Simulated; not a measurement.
Exchange energies: the exact (Fock) value of the Kohn-Sham orbitals and density-functional approximations, in hartree. Species: B4+ 1s1; Sn3+ [Kr] 4d10 5s1; Am [Rn] 5f7 7s2; Rb [Kr] 5s1; Cs [Xe] 6s1. Method: non-relativistic Kohn-Sham, PBE, spin-polarised, spherical densities, point nucleus; computed with a radial shooting solver on a logarithmic mesh with Libxc functionals. Every spin shell is full or empty, so the densities are truly spherical. Functionals are evaluated on that one density, not self-consistently.

functional,B4+,Sn3+,Am,Rb,Cs
exact,-1.55628,-158.041,-454.764,-97.8067,-184.037
LDA,-1.3355,-150.32,-438.79,-92.452,-175.41
B88,-1.5439,-158.05,-455.05,-97.865,-184.06
revPBE,-1.5478,-157.56,-453.61,-97.576,-183.47
WC,-1.4945,-156.64,-452.17,-96.870,-182.50
SOGGA,-1.4552,-154.41,-447.15,-95.343,-179.95
G96,-1.5509,-158.57,-456.94,-98.125,-184.67
revTPSS,-1.5568,-156.57,-450.74,-97.005,-182.30
SCAN,-1.5570,-158.30,-454.84,-98.050,-184.29
MS2,-1.5572,-157.10,-451.73,-97.374,-182.90

Timing: 5 timed runs behind this took 0.05 to 0.31 s of wall time each (median 0.2 s), on one thread (processor not recorded).
